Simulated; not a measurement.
`CC(C)Cc1ccccc1` and `C=COCc1ccccc1` differ in one atom or group.

PBE0-D4/def2-TZVP geometries, multiplicity 1. Each molecule was computed in one conformer, which needn't be the lowest.

```csv
property,`CC(C)Cc1ccccc1`
size of the dipole moment (ωB97M-V/def2-TZVPP) / D,0.32
LUMO energy (PBE/def2-TZVPP) / eV,-1.08
LUMO energy (B3LYP/def2-TZVPP) / eV,-0.36
size of the dipole moment (B3LYP/def2-TZVPP) / D,0.33
HOMO–LUMO gap (B3LYP/def2-TZVPP) / eV,6.36
HOMO–LUMO gap (ωB97M-V/def2-TZVPP) / eV,10.82
```

(1) What does the change do to each property? (An estimate is asked.)

Results:

(1) Computed: 
```csv
property,`C=COCc1ccccc1`,shift
size of the dipole moment (ωB97M-V/def2-TZVPP) / D,1.58,1.26
LUMO energy (PBE/def2-TZVPP) / eV,-1.44,-0.36
LUMO energy (B3LYP/def2-TZVPP) / eV,-0.68,-0.32
size of the dipole moment (B3LYP/def2-TZVPP) / D,1.60,1.27
HOMO–LUMO gap (B3LYP/def2-TZVPP) / eV,5.61,-0.75
HOMO–LUMO gap (ωB97M-V/def2-TZVPP) / eV,10.28,-0.54
```

With PBE0 the HOMO rises by 0.43 eV and the LUMO falls by 0.33 eV, so the gap narrows by about 0.76 eV. PBE moves the HOMO by 0.67 eV and ωB97M-V by 0.24 eV. Dipoles are sizes alone; their direction can turn.

B3LYP here is the variant with VWN-RPA as its local correlation; programs differ in this.

Positive LUMOs are unbound, so they and the gaps depend on the basis.

Wall-clock times of runs on species here (20 to 24 atoms): PBE0-D4/def2-TZVPP single point (2 runs), 2.7 to 11 s each; PBE0-D4/def2-TZVP relaxation (2 runs), 20 to 21 s each. They ran on one NVIDIA H100 GPU, with 4 to 6 threads of AMD EPYC 7R13 (where recorded). Some hosts and some GPUs were shared, and the program was a development build.
